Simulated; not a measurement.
Isolated molecules relaxed with PBE0-D4/def2-TZVP; ΔE leaves out vibrations. CCSD(T)/CBS adds triple-zeta CCSD(T) − MP2 to the extrapolated MP2 energy (def2 sets, frozen cores). Each species was taken in one conformer, which may not be the lowest.

`[OH][Al]([OH])[F]` + `C[SiH]1CCC1` → `[CH3][Al]([OH])[F]` + `O[SiH]1CCC1`  (redistribution)

| species | CCSD(T)/CBS(def2) energy (Eh) |
| --- | --- |
| `[OH][Al]([OH])[F]` | -493.56273 |
| `C[SiH]1CCC1` | -447.30941 |
| `[CH3][Al]([OH])[F]` | -457.59698 |
| `O[SiH]1CCC1` | -483.26582 |

(1) Work out ΔE.

Largest T1 diagnostic among the species: 0.012.

Results:

(1) ΔE = (-457.59698) + (-483.26582) − (-493.56273) − (-447.30941) = 0.00934 Eh = +24.5 kJ/mol.

In def2-TZVPP, CCSD(T) changes the Hartree–Fock value by +3.6 kJ/mol (the triples alone add −0.1 kJ/mol) and MP2 changes it by +5.5 kJ/mol.

Wall times of runs on species here: CCSD(T)/def2-TZVPP single point (4 runs), 27 s to 3.6 min each. They ran on 2 to 4 threads of AMD EPYC 9B45 or Arm Neoverse V1 (where recorded). Some shared hosts; development build.
